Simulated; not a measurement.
Results of a calculation; reference values are marked as such.
All-electron atom: the titanium ion Ti3+ in [Ar] 3d1. Code: a radial shooting solver on a logarithmic mesh with Libxc functionals. Model: scalar-relativistic Kohn-Sham, XLYP, spin-unpolarised, spherical densities, finite nucleus; Fermi nuclear charge, rms radius 3.5921 fm.

Unscreened Slater integrals over Kohn-Sham orbitals (eV).

\begin{tabular}{lr}
integral & value \\ \hline
F0(3d,3d) & 19.609 \\
F2(3d,3d) & 9.2273 \\
F4(3d,3d) & 5.7721 \\
F0(3d,3p) & 21.203 \\
F2(3d,3p) & 10.140 \\
G1(3d,3p) & 12.635 \\
G3(3d,3p) & 7.6611 \\
F0(3d,3s) & 21.777 \\
G2(3d,3s) & 9.6294 \\
F0(3d,2p) & 27.119 \\
F2(3d,2p) & 4.7680 \\
G1(3d,2p) & 3.3372 \\
G3(3d,2p) & 1.8887 \\
F0(3p,3p) & 23.246 \\
F2(3p,3p) & 11.697 \\
F0(3p,3s) & 23.934 \\
G1(3p,3s) & 15.923 \\
F0(3p,2p) & 31.572 \\
F2(3p,2p) & 6.1409 \\
G0(3p,2p) & 2.4241 \\
G2(3p,2p) & 2.5103 \\
F0(3s,3s) & 24.694 \\
F0(3s,2p) & 32.819 \\
G1(3s,2p) & 2.6827 \\
F0(2p,2p) & 85.852 \\
F2(2p,2p) & 40.236 \\
\end{tabular}

Derived for the open shells (J is the average intra-shell exchange parameter used in DFT+U). 3d: Racah B = F2/49 - 5 F4/441 = 0.1229 eV, C = 35 F4/441 = 0.4581 eV, C/B = 3.73, F4/F2 = 0.626, J = (F2 + F4)/14 = 1.071 eV.

The run behind this took 0.08 s (wall time) on one thread (processor not recorded).
